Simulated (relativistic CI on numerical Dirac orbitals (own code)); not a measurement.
# Line list: Electric-dipole lines, Fm

Calculated at this level of theory: Dirac-Coulomb-Breit CI, separate exchange-only KLI orbitals for each configuration, model QED (radiative potential, 1s self-energy scaled to tabulated hydrogen-like ionisation energies), valence Slater integrals scaled by 0.85, P86 correlation energy added to each configuration (own radial code, finite nucleus).

Configuration list (outside the closed core [Rn]): 5f¹²7s², 5f¹²7s7p, 5f¹²7s7d, 5f¹²7s6d, 5f¹³7s, 5f¹²7s8s, 5f¹¹7s²6d, 5f¹³7p, 5f¹²7s8p, 5f¹²6d7p, 5f¹²7s9s, 5f¹¹7s²7p, 5f¹²7s6f, 5f¹⁴, 5f¹²7s9p, 5f¹²7s8d, 5f¹³6d, 5f¹²7s10s, 5f¹²7s7f, 5f¹²7s5g, 5f¹²7s10p, 5f¹¹7s²8p, 5f¹³7d, 5f¹¹7s²9s, 5f¹¹7s²6f, 5f¹¹7s²9p, 5f¹¹7s²8d, 5f¹¹7s²10s, 5f¹¹7s6d8s, 5f¹¹7s²5g, 5f¹¹7s²10p. Double excitations out of closed p, d and f shells are left out; levels of such configurations are missing from the list, as are those of other unlisted configurations, and high levels can miss mixing partners.

```tsv
λ vac (Å)	Lower	Upper	A (s⁻¹)	gf	Branching (%)
2672.0	5f¹²7s² ³F4 [2]	5f¹²7s7p ³G°4 [394]	1.41e+07	1.36e-01	15.9
2712.1	5f¹²7s² ³H6 [1]	5f¹²7s8p ³I°7 [264]	2.77e+07	4.58e-01	57.6
2719.2	5f¹²7s² ³H6 [1]	5f¹²7s8p ³H°6 [261]	1.01e+07	1.45e-01	27.2
2729.2	5f¹²7s² ³F4 [2]	5f¹²7s8p ³G°5 [360]	8.98e+06	1.10e-01	20.4
2795.8	5f¹²7s² ³H6 [1]	5f¹²7s8p ⁵H°7 [232]	4.04e+06	7.10e-02	n/a
3152.5	5f¹²7s² ³H6 [1]	5f¹²7s7p ⁵H°6 [161]	3.75e+06	7.27e-02	92.4
3993.6	5f¹²7s² ³H6 [1]	5f¹²7s7p ³G°5 [72]	4.59e+06	1.21e-01	6.0
4112.6	5f¹²7s7p ⁵G°6 [6]	5f¹²7s7d ⁵H7 [270]	4.51e+06	1.72e-01	17.8
4145.0	5f¹²7s7p ⁵G°6 [6]	5f¹²7s7d ⁵G6 [266]	1.02e+07	3.42e-01	36.6
4183.4	5f¹²7s7p ⁵G°6 [6]	5f¹²7s7d ⁵F5 [260]	1.69e+07	4.89e-01	67.0
4205.7	5f¹²7s7p ⁵G°6 [6]	5f¹²7s7d ⁵F5 [255]	9.40e+06	2.74e-01	62.3
4247.4	5f¹²7s² ¹D2 [5]	5f¹²7s7p ¹F°3 [240]	3.11e+07	5.88e-01	98.3
4312.3	5f¹²7s² ³H4 [18]	5f¹²7s7p ³G°4 [348]	6.06e+07	1.52e+00	65.2
4318.4	5f¹²7s² ³F3 [22]	5f¹²7s7p ³G°4 [394]	5.78e+07	1.45e+00	65.3
4324.3	5f¹²7s² ³H6 [1]	5f¹²7s7p ³I°7 [57]	1.72e+08	7.24e+00	100.0
4331.0	5f¹²7s² ¹D2 [5]	5f¹²7s7p ¹F°3 [226]	5.20e+07	1.02e+00	98.2
4375.8	5f¹²7s² ³H6 [1]	5f¹²7s7p ³H°6 [54]	4.34e+07	1.62e+00	100.0
4387.5	5f¹²7s² ¹D2 [5]	5f¹²7s7p ¹P°1 [217]	9.33e+07	8.07e-01	99.9
4453.5	5f¹²7s² ¹D2 [5]	5f¹²7s7p ³F°3 [212]	1.25e+07	2.60e-01	93.2
4475.8	5f¹²7s² ³H5 [7]	5f¹²7s7p ³I°6 [223]	6.63e+07	2.59e+00	88.0
4489.7	5f¹²7s² ³H6 [1]	5f¹²7s7p ³H°6 [49]	7.31e+07	2.87e+00	100.0
4510.4	5f¹²7s² ³H6 [1]	5f¹²7s7p ³G°5 [48]	1.49e+08	5.00e+00	99.9
4536.7	5f¹²7s² ¹D2 [5]	5f¹²7s7p ¹D°2 [199]	1.16e+08	1.79e+00	99.9
4561.3	5f¹²7s² ³H5 [7]	5f¹²7s7p ³G°4 [213]	9.37e+07	2.63e+00	99.3
4587.5	5f¹²7s² ³H5 [7]	5f¹²7s7p ³H°5 [211]	6.50e+07	2.25e+00	99.6
4598.8	5f¹²7s² ³F4 [2]	5f¹²7s7p ³G°5 [72]	7.16e+07	2.50e+00	94.0
4613.7	5f¹²7s² ³F4 [2]	5f¹²7s7p ³F°4 [70]	6.75e+07	1.94e+00	100.0
4614.7	5f¹²7s² ³H4 [18]	5f¹²7s7p ³I°5 [298]	7.64e+07	2.68e+00	93.0
4615.0	5f¹²7s² ³F4 [2]	5f¹²7s7p ³D°3 [69]	1.06e+08	2.37e+00	99.9
4625.7	5f¹²7s² ³F3 [22]	5f¹²7s7p ³D°2 [324]	9.50e+07	1.52e+00	99.2
4714.5	5f¹²7s² ³H6 [1]	5f¹²7s7p ³G°5 [37]	3.52e+06	1.29e-01	88.3
5113.1	5f¹²7s7p ⁵I°8 [21]	5f¹²7s7d ⁵K9 [267]	3.17e+07	2.36e+00	86.4
5140.2	5f¹²7s6d ⁵G6 [36]	5f¹²6d7p ⁵H°6 [384]	3.38e+07	1.74e+00	n/a
5149.9	5f¹²7s7p ⁵G°6 [39]	5f¹²7s7d ⁵H7 [399]	2.76e+07	1.65e+00	90.4
5261.8	5f¹²7s7p ⁵H°7 [28]	5f¹²7s7d ⁵I8 [275]	2.15e+07	1.52e+00	69.5
5358.9	5f¹²7s² ³H6 [1]	5f¹²7s7p ³H°6 [29]	2.17e+06	1.22e-01	100.0
5575.2	5f¹²7s6d ⁵F5 [32]	5f¹²6d7p ⁵D°4 [271]	4.22e+07	1.77e+00	n/a
5721.1	5f¹²7s7p ⁵G°6 [6]	5f¹²7s8s ³H5 [138]	2.35e+06	1.27e-01	2.6
5907.8	5f¹²7s7p ⁵G°6 [6]	5f¹²7s8s ³H6 [133]	3.64e+06	2.47e-01	4.2
6065.5	5f¹²7s7p ⁵G°6 [6]	5f¹²7s8s ⁵H7 [129]	2.67e+07	2.21e+00	30.9
6201.1	5f¹²7s7p ³I°6 [9]	5f¹²7s8s ³H5 [138]	3.07e+07	1.95e+00	34.4
6473.4	5f¹²7s7p ⁵I°7 [11]	5f¹²7s8s ³H6 [133]	2.29e+07	1.87e+00	26.5
9123.8	5f¹²7s7p ⁵H°7 [28]	5f¹²7s8s ⁵H7 [129]	1.02e+07	1.91e+00	11.8
9429.1	5f¹²7s7p ⁵G°6 [6]	5f¹²7s6d ³I7 [60]	7.18e+05	1.44e-01	15.4
9612.2	5f¹²7s7p ⁵G°6 [6]	5f¹²7s6d ³H6 [58]	2.50e+06	4.50e-01	41.7
```

Terms are leading LS components. Brackets give the number of a level in order of energy, since labels repeat. The list gives strong lines, with weight on those to low levels, without lines whose two gauges differ by over a factor of 2.5, among the lowest 400 of 7420 levels, so that lines to higher ones, which can be the strongest, are missing, and without lines across small gaps between configurations, and without 56 lines that miss the measured interval by over 3.5 %, start from a term whose rates miss tabulated ones by over 60 %, have gauges far apart or, lacking measured levels, span too small a gap for the errors found; lines with a level outside our table were not tested and can miss by more. Levels whose partners in the same complex of configurations lie outside the list can be far off, and so can their lines. Rates are taken at the computed energies, electric ones in the length gauge.

Correlation outside the listed configurations is missing or only estimated: errors of thousands of cm⁻¹ between configurations and terms are usual at this charge. Rates and lifetimes follow the computed energies and can be off by large factors. The fine structure of a lone outer electron comes out too small, for d and f at times inverted, and misplaced configurations move strength between like terms.

LS names give the leading component of a level, which can be under half, so a name can repeat, a term be missing and a line seem to break the LS rules.

The run behind this took 19 s on one thread of Intel Xeon Platinum 8259CL (Skylake/Cascade Lake). The host was shared, so the time is rough.
